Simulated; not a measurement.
Results of a calculation; reference values are marked as such.
The californium ion Cf0.25+, configuration [Rn] 5f8.75 6d1 7s2 (fractional occupations, a model configuration). Code: a radial shooting solver on a logarithmic mesh with Libxc functionals. Model: Dirac Kohn-Sham, PBE, spin-unpolarised, spherical densities, point nucleus; open shells are shared between the two j in proportion to 2j + 1.

Radial electron density D(r) = 4 pi r^2 rho(r):

| r (bohr) | D(r) (e/bohr) |
|---|---|
| 0.001141 | 38.96 |
| 0.001558 | 55.44 |
| 0.002146 | 77.13 |
| 0.002955 | 102.8 |
| 0.00407 | 129.1 |
| 0.005604 | 150.0 |
| 0.007656 | 158.2 |
| 0.01054 | 151.4 |
| 0.01452 | 138.8 |
| 0.02 | 142.3 |
| 0.02754 | 171.0 |
| 0.03762 | 192.7 |
| 0.05181 | 173.6 |
| 0.07135 | 157.7 |
| 0.09825 | 186.4 |
| 0.1353 | 166.7 |
| 0.1848 | 121.8 |
| 0.2546 | 140.5 |
| 0.3506 | 102.0 |
| 0.4828 | 52.35 |
| 0.6648 | 45.67 |
| 0.9156 | 28.90 |
| 1.251 | 16.33 |
| 1.723 | 7.900 |
| 2.372 | 2.862 |
| 3.267 | 1.233 |
| 4.499 | 0.5058 |
| 6.146 | 0.1121 |
| 8.464 | 0.009720 |
| 11.66 | 0.0002748 |

D(r) has 4 maxima, at r = 0.00772, 0.0382, 0.108, 0.263 bohr, and minima at 0.0165, 0.0675, 0.189 bohr, inside which lie 2.11, 10.82, 30.25 electrons.

Timing: the run behind this took 0.22 s on one thread of AMD EPYC 7R43. The host was shared with other jobs.
